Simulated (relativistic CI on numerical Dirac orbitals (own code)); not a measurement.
# Judd-Ofelt analysis for Bk⁶⁺

Computed by Dirac-Coulomb-Breit CI, orbitals from a KLI potential per configuration, QED by a radiative potential, unscaled Slater integrals (own radial code, finite nucleus).

Configuration 5f5 alone, in intermediate coupling. Take Ω₂ = 4.81, Ω₄ = 3.81, Ω₆ = 4.48 (10⁻²⁰ cm²) and refractive index n = 2.06 as given. A_ED = 64π⁴e²ν³ n(n² + 2)²/[27h(2J + 1)] Σ Ω_λ |U^λ|², in Gaussian units with ν in cm⁻¹, and A_MD is n³ times the free-ion magnetic-dipole rate; a dash marks a rate that is forbidden or under 2 % of the level's free-ion decay.

Emitting level 6H°_11/2 at 14891 cm⁻¹ (radiative decay alone: multiphonon quenching in a host is left out, and the level can lie too high or too low):

```
     To  ν (cm⁻¹)  U² squared  U⁴ squared  U⁶ squared  Free-ion A(M1) (s⁻¹)
6H°_5/2     14891      0.0000      0.0117      0.2661                     -
6H°_7/2      9248      0.0728      0.1871      0.1472                     -
6H°_9/2      4222      0.3111      0.2191      0.0000                  6.52
6F°_5/2      3035      0.0000      0.1003      0.1644                     -
6F°_3/2      2832      0.0000      0.2431      0.0337                     -
6F°_1/2      2196      0.0000      0.0000      0.2844                     -
```

Question: Give the rates, branching ratios and the radiative lifetime.

Answer: The rates are:

```
     To  λ (nm)  A_ED (s⁻¹)  A_MD (s⁻¹)  β (%)
6H°_5/2     672        2200           0   70.4
6H°_7/2    1081         733           0   23.5
6H°_9/2    2368        94.4          57    4.9
6F°_5/2    3295        16.8           0    0.5
6F°_3/2    3531        13.2           0    0.4
6F°_1/2    4555        7.25           0    0.2
```

τ_rad = 3.21e-04 s. Computed level positions enter as ν³, so measured ones would change the rates. For the strongest line (672 nm) and an assumed effective width Δλ = 14 nm (300 cm⁻¹), the Füchtbauer-Ladenburg formula σ = λ⁴A/(8πcn²Δλ) gives a peak emission cross-section of 1 × 10⁻²⁰ cm². The line to 6H°_9/2 has a large U² element and is therefore hypersensitive to the surroundings through Ω₂.

Cost: the run behind this took 0.5 s of wall time on one thread (processor not recorded).
